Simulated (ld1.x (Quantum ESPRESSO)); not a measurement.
# LDA (PZ) PAW dataset for Ca (Z = 20), scalar-relativistic all-electron reference.

Ca (Z = 20), PAW, made with ld1.x (Quantum ESPRESSO) 7.5 (LDA (PZ), scalar-relativistic). Core [Ar], reference 3d0.5 4s1.5 4p0. Waves: 4s (bound): rcut 2.90, rcutus 3.60 bohr; 4s channel at 0.15 Ry: rcut 2.90, rcutus 3.60 bohr; 4p (bound, empty): rcut 3.30, rcutus 4.05 bohr; 4p channel at 1.25 Ry: rcut 3.30, rcutus 4.05 bohr; 3d (bound): rcut 2.25, rcutus 3.10 bohr; 3d channel at 1.3 Ry: rcut 2.25, rcutus 3.10 bohr. Local part: all-electron potential smoothed inside 2.55 bohr (lloc = -1). Core correction: Bessel-smoothed model core inside 2.15 bohr. Augmentation charge: PSQ, inside the norm-conserving radii.

All-electron outer shells of the reference configuration (LDA (PZ), scalar-relativistic, ld1.x):

```csv
shell,level (eV),outermost node (bohr),outermost maximum (bohr)
3s,-45.29,0.45,0.99
3p,-26.53,0.42,1.06
4s,-3.54,1.44,3.42
4p,-1.29,1.65,4.61
3d,-1.25,–,1.34
```

Q: Does the generator finish with these settings?

A: No. ld1.x (Quantum ESPRESSO) 7.5 stopped with "new_paw_hamiltonian: negative rho": the pseudo-density turned negative during the self-consistent test, most likely because a state had been found with a wrong node count and its wave set to zero before. Before that it printed "Warning: n=1, l=0 expected 0 nodes, found 1".

Timing: the run behind this lasted 0.66 s of wall time on one thread (processor not recorded).
